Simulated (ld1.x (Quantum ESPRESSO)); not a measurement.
# Scattering properties, PAW potential for Bk

berkelium, PAW, made with ld1.x (Quantum ESPRESSO) 7.5 (LDA (PZ), fully relativistic). Core [Xe] 4f14 5d10 5f8, reference 6s2 6p6 6d1 7s2 7p0. Waves: 6s (bound): rcut 2.15, rcutus 2.65 bohr; 7s (bound): rcut 2.15, rcutus 2.65 bohr; 6p (bound): rcut 2.15, rcutus 2.75 bohr; 7p (bound, empty): rcut 2.15, rcutus 2.75 bohr; 6d (bound): rcut 2.50, rcutus 3.20 bohr; 6d channel at 0.3 Ry: rcut 2.50, rcutus 3.20 bohr; 6f channel at 0.3 Ry: rcut 2.20, rcutus 3.05 bohr; 6f channel at 0.75 Ry: rcut 2.20, rcutus 3.05 bohr. Local part: all-electron potential smoothed inside 3.05 bohr (lloc = -1). Core correction: Bessel-smoothed model core inside 1.20 bohr. Augmentation charge: GAUSS, radius 1.85 bohr.

Open shells are filled in proportion to 2j + 1 (rel_dist='average').

The phase is arctan(r·u′/u) with u = r·R(r), unwrapped; energies in Ry, scanned from -6 to 5 Ry. A pole is an energy at which the radial function vanishes at the test radius. The pseudo phase is shifted by a multiple of π to meet the all-electron one at the reference energy, and phase errors are pseudo minus all-electron; the curves can meet again beyond the range given. Levels narrower than the energy grid can be missing from the lists of poles.

```tsv
channel	radius (bohr)	reference energy (Ry)	poles, all-electron	poles, pseudo	unbroken range about the reference energy with phases within 0.05 rad	phase error 1 Ry above the reference energy (rad)
s	3.51	-0.35	-4.25, 0.84	-4.25, 0.79, 4.04	below 1.6	-0.007
p1/2	3.51	-0.13	-2.66, 1.64	-2.66, 1.57	below 2.5	-0.005
p3/2	3.51	-0.08	-1.68, 2.35	-1.68, 2.14	below 2.6	-0.012
d3/2	3.51	-0.18	0.25, 4.11	0.25, 4.14	the whole range	+0.000
d5/2	3.51	-0.14	0.36, 4.30	0.36, 4.47	below 1.7	+0.001
f5/2	3.51	0.30	-0.60, 2.59	-0.30, 2.70	-0.3 to 3.6	+0.009
f7/2	3.51	0.30	-0.48, 2.63	-0.19, 2.96	-0.1 to 2.9	+0.020
```

The ghost test of this file was not conclusive.

Phases in the d5/2 channel:

```tsv
E (Ry)	all-electron	pseudo
-6.00	1.453	1.454
-5.74	1.450	1.451
-5.48	1.448	1.448
-5.22	1.444	1.445
-4.96	1.441	1.442
-4.70	1.437	1.438
-4.44	1.433	1.434
-4.18	1.429	1.430
-3.92	1.424	1.425
-3.66	1.419	1.419
-3.40	1.412	1.413
-3.14	1.405	1.406
-2.88	1.398	1.398
-2.62	1.388	1.389
-2.36	1.377	1.378
-2.10	1.364	1.365
-1.84	1.347	1.348
-1.58	1.326	1.326
-1.32	1.296	1.296
-1.06	1.251	1.251
-0.80	1.172	1.172
-0.54	0.989	0.989
-0.28	0.225	0.225
-0.02	-1.170	-1.170
0.24	-1.501	-1.501
0.50	-1.627	-1.627
0.76	-1.710	-1.710
1.02	-1.788	-1.786
1.28	-1.886	-1.881
1.54	-2.048	-2.030
1.80	-2.411	-2.338
2.06	-3.295	-3.080
2.32	-4.058	-3.912
2.58	-4.350	-4.273
2.84	-4.483	-4.433
3.10	-4.559	-4.522
3.36	-4.609	-4.579
3.62	-4.646	-4.620
3.88	-4.675	-4.652
4.14	-4.699	-4.680
4.40	-4.720	-4.705
4.66	-4.740	-4.731
4.92	-4.760	-4.759
```

The run behind this took 2.5 s (wall time) on one thread (processor not recorded).
